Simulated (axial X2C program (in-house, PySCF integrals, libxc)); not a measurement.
# Low determinants of Es⁺

Calculated with an in-house all-electron X2C program for linear molecules (integrals from PySCF), basis dyall-cv3z (cores contracted in-house), spin-free (one-electron X2C) and two-component (2c, atomic mean-field Coulomb and Gaunt terms). Energies in eV from the lowest row of each column (rows without correlated energies are left out; n/a marks j-coupled starts, which PBE0 does not hold); electrons by l are Mulliken totals of the Hartree–Fock solution, and PBE0 can relax to another configuration under the same block occupation. Coupled cluster uses truncated natural virtuals with an MP2 remainder. Frozen shells in the correlated columns: 5 s, 4 p, 3 d, 1 f.

The low spin-free determinants:

| electrons by l | M_S, M_L | HF | MP2 | CCSD(T) | PBE0 |
| --- | --- | --- | --- | --- | --- |
| s13 p30 d30 f25 | 2, 5 | 0.00 | 0.00 | 0.00 | 0.02 |
| s13 p30 d30 f25 | 2, 6 | 0.05 | 0.02 | 0.05 | 0.24 |
| s13 p30 d30 f25 | 1, 5 | 0.10 | 0.13 | 0.13 | 0.18 |
| s13 p30 d30 f25 | 1, 6 | 0.15 | 0.16 | 0.17 | 0.40 |
| s13 p30 d30 f25 | 2, 3 | 0.37 | 0.28 | 0.24 | 0.00 |
| s13 p30 d30 f25 | 1, 3 | 0.47 | 0.42 | 0.37 | 0.16 |
| s13 p30 d30 f25 | 2, 0 | 0.93 | 0.69 | 0.55 | 0.23 |
| s13 p30 d30 f25 | 1, 0 | 1.02 | 0.82 | 0.69 | 0.40 |

And the two-component ones:

| electrons by l | 2M_J | HF | MP2 | CCSD(T) | PBE0 |
| --- | --- | --- | --- | --- | --- |
| s13 p30 d30 f25 | 16 | 0.04 | 0.00 | 0.00 | 0.09 |
| s13 p30 d30 f25 | 14 | 0.09 | 0.07 | 0.03 | 0.00 |
| s13 p30 d30 f25 | 14 | 0.13 | 0.13 | 0.12 | 0.25 |
| s13 p30 d30 f25 | 12 | 0.18 | 0.19 | 0.15 | 0.16 |
| s13 p30 d30 f25 | 10 | 0.58 | 0.45 | 0.35 | 0.23 |
| s13 p30 d30 f25 | 8 | 0.66 | 0.56 | 0.45 | 0.36 |
| s14 p30 d30 f24 | 16 | 0.00 | 2.12 | 1.42 | n/a |

Tabulated ground level (NIST Atomic Spectra Database): J = 8; in such heavy atoms levels mix terms and configurations.

Spin-free rows of one term, and 2c rows of one J level, should be degenerate; broken spherical symmetry, the missing current term of PBE0 and determinants that mix terms or J levels spread them. The search is wide but not exhaustive and can miss a configuration; gaps between s and d configurations can be off by some tenths of an eV with this basis and core.

The run took 9.2 min on 1 thread of Arm Neoverse V1, on a shared host.
